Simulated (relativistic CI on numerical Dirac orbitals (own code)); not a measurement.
**Slater and spin-orbit integrals, Th⁷⁸⁺**

These numbers are calculated, not measured: Dirac-Coulomb-Breit CI, orbitals from a KLI potential per configuration, a model potential for QED, unscaled Slater integrals (own radial code, finite nucleus).

Slater integrals F^k, G^k are unscaled and averaged over j, outside the closed core [Ne]; ζ comes from projecting the Hamiltonian with its Breit term on Σ l·s of the shell.

- 3s3p: G^1(3s,3p) = 880560, ζ(3p) = 5.1418e+06 cm⁻¹; <r>(3s) = 0.1407, <r^2>(3s) = 0.02275, <r>(3p) = 0.1404, <r^2>(3p) = 0.02295 (bohr units).
- 3p²: F^2(3p,3p) = 684300, ζ(3p) = 5.1422e+06 cm⁻¹; <r>(3p) = 0.1404, <r^2>(3p) = 0.02298 (bohr units).
- 3s3d: G^2(3s,3d) = 570200, ζ(3d) = 661660 cm⁻¹; <r>(3s) = 0.1407, <r^2>(3s) = 0.02276, <r>(3d) = 0.1256, <r^2>(3d) = 0.01818 (bohr units).

Averages of the first 10 configurations, taken without configuration mixing, which lowers the lowest level and can move excited configurations by several eV; other configurations of the list can lie among them:

```tsv
Configuration	Parity	States	Average energy above the lowest level (eV)
3s²	even	1	4.4
3s3p	odd	12	850.0
3p²	even	15	1726.4
3s3d	even	20	1553.4
3d²	even	45	3118.4
3p3d	odd	60	2416.5
3p4s	odd	12	6093.6
3d4s	even	20	6781.2
3s4s	even	4	5226.3
3s4p	odd	12	5582.6
```

Timing: the calculation behind this took 0.43 s (wall time) on one thread (processor not recorded).
